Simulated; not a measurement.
A set of 12 reactions (ligand exchange), with CCSD(T)/CBS values in kJ/mol:

```json
{"reaction": "`N[SiH2][Se][SiH3]` + `CCCO` → `CCCO[SiH3]` + `N[SiH2][SeH]`", "ΔE": "-20.3"}
{"reaction": "`[Cl][SnH2][Br]` + HBr → `[Br][SnH2][Br]` + HCl", "ΔE": "-16.0"}
{"reaction": "`N[SiH2][NH][GeH2][NH2]` + `CCO` → `CCO[SiH2]N` + `[NH2][GeH2][NH2]`", "ΔE": "-34.3"}
{"reaction": "`BCO[SiH3]` + `C[S][Mg][OH]` → `C[S][Mg][O][SiH3]` + `BCO`", "ΔE": "-38.6"}
{"reaction": "`[CH3][AlH][AlH][F]` + `C[SiH2]N` → `[CH3][AlH][NH][SiH2]C` + `[F][AlH2]`", "ΔE": "-111.2"}
{"reaction": "`CN[SiH](S)Cl` + CH₃OH → `CN[SiH](Cl)OC` + H₂S", "ΔE": "-46.1"}
{"reaction": "`C[S][Sn][SH]` + HCl → `C[S][Sn][Cl]` + H₂S", "ΔE": "-30.3"}
{"reaction": "`CB[SiH3]` + `[NH2][Sn][OH]` → `[NH2][Sn][O][SiH3]` + `BC`", "ΔE": "-128.6"}
{"reaction": "`CBC(C)F` + `CCO` → `CBOCC` + `CCF`", "ΔE": "-154.0"}
{"reaction": "`BSC#C` + `O[SiH]([SiH3])Cl` → `BO[SiH]([SiH3])Cl` + `C#CS`", "ΔE": "-71.0"}
{"reaction": "`CBC=O` + `O[SiH3]` → `O=CBO[SiH3]` + CH₄", "ΔE": "-144.9"}
{"reaction": "`[OH][In]([SH])[Cl]` + `CNC` → `C[N](C)[In]([SH])[Cl]` + H₂O", "ΔE": "9.7"}
```

Program: an electronic-structure code. Geometries: PBE0-D4/def2-TZVP. ΔE: electronic, gas phase. CBS: MP2 limit from def2 TZ/QZ plus the TZ coupled-cluster correction, frozen cores. This one scheme is used for every species. DFT in def2-TZVPP. B3LYP here is the variant with VWN-RPA as its local correlation; programs differ in this. Elements past krypton have def2 core potentials. For Br, Ge, In, Mg, Se, Sn outer-core shells are correlated without core-valence functions, which leaves a few kJ/mol of doubt a bond. Scalar relativity is left out up to krypton. Each species was taken in one conformer, which may not be the lowest. Close contacts that the SMILES don't draw, and that count in the energies: O···B 1.68 Å in `BCO`.

**Question.** Give the mean, mean absolute and largest difference (level minus CCSD(T)/CBS, kJ/mol) for: PBE-D4, PBE0-D4, B3LYP-D4, ωB97M-V, PBE, r2SCAN, B3LYP, MP2/def2-TZVPP, CCSD/def2-TZVPP, CCSD(T)/def2-TZVPP, HF/def2-QZVPP, MP2/def2-QZVPP, SCS-MP2/def2-QZVPP, MP2/CBS(def2). (Best estimate.)

**Answer.** The calculation gave: 
| level | mean | mean absolute | largest |
| --- | --- | --- | --- |
| PBE-D4 | 10.3 | 10.7 | 29.2 |
| PBE0-D4 | 7.7 | 7.7 | 19.8 |
| B3LYP-D4 | -1.0 | 4.8 | -14.9 |
| ωB97M-V | 0.0 | 3.0 | 10.2 |
| PBE | 10.9 | 12.0 | 28.3 |
| r2SCAN | 4.0 | 5.2 | 19.3 |
| B3LYP | -0.1 | 8.3 | 21.5 |
| MP2/def2-TZVPP | -1.1 | 4.9 | 17.7 |
| CCSD/def2-TZVPP | -2.2 | 3.8 | -15.8 |
| CCSD(T)/def2-TZVPP | -1.0 | 2.2 | -4.1 |
| HF/def2-QZVPP | -9.7 | 19.1 | -74.5 |
| MP2/def2-QZVPP | -0.8 | 4.6 | 18.6 |
| SCS-MP2/def2-QZVPP | -3.1 | 4.0 | -11.9 |
| MP2/CBS(def2) | -0.1 | 4.8 | 19.5 |

The largest T1 diagnostic in the set is 0.017, for `[NH2][Sn][OH]` (customary mark 0.02).

CCSD(T)/CBS is a level of theory with its own doubt, and the functionals carry their triple-zeta basis error, so these figures describe this set and don't rank the functionals.

Wall-clock times of runs on species here (2 to 15 atoms): PBE-D4/def2-TZVPP single point (45 runs), 0.2 to 21 s each on 2 to 4 threads, plus one NVIDIA H100 GPU for 3 of the runs; B3LYP-D4/def2-TZVPP single point (45 runs), 0.25 to 10 s each on 2 to 4 threads, plus one NVIDIA H100 GPU for 3 of the runs; CCSD(T)/def2-QZVPP single point (12 runs), 0.95 s to 2.2 min each on 2 to 4 threads, plus one NVIDIA H100 GPU for 4 of the runs; wB97M-V/def2-TZVPP single point (45 runs), 0.55 to 29 s each on 2 to 4 threads, plus one NVIDIA H100 GPU for 3 of the runs; PBE0-D4/def2-TZVP relaxation (45 runs), 0.6 s to 5.3 min each on 2 to 4 threads, plus one NVIDIA H100 GPU for 5 of the runs; PBE0-D4/def2-TZVP vibrational analysis (33 runs), 0.8 s to 5.1 min each on 2 to 4 threads, plus one NVIDIA H100 GPU for one of the runs. They ran on various AMD EPYC, Arm Neoverse and Intel Xeon processors (where recorded). Some hosts and some GPUs were shared, so the times are rough. The program was a development build.
